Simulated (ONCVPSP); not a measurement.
# Building the ONCV potential for Au (Z = 79) (PBE, fully relativistic).

gold (Au), optimised norm-conserving Vanderbilt (ONCV), made with ONCVPSP 4.0.1 (PBE, fully relativistic). Core [Kr] 4d10 4f14, reference 5s2 5p6 5d10 6s0.75 6p0.25. Waves: 5s+6s: rc 1.30 bohr, ncon 5, nbas 8, qcut 9.4 1/bohr, 3 projectors, debl 2.5 Ha; 5p+6p: rc 1.60 bohr, ncon 4, nbas 8, qcut 8.5 1/bohr, 2 projectors; 5d: rc 2.05 bohr, ncon 5, nbas 9, qcut 6.7 1/bohr, 1 projector. Local part: polynomial inside 1.20 bohr (lpopt 5, dvloc0 1 Ha). Core correction: Teter function, fcfact 4.5, rcfact 1.5.

Open shells are filled in proportion to 2j + 1.

(1) Does the generator finish with these settings?

## Answers

(1) No. ONCVPSP 4.0.1 stopped with "ERROR pspot: first pseudo wave function has node, program will stop": the optimised pseudo-wave of the first projector has a node, so the radial equation cannot be inverted for a potential. It happened in the s channel.

Cost: the ONCVPSP run behind this lasted 0.23 s of wall time on one thread (processor not recorded).
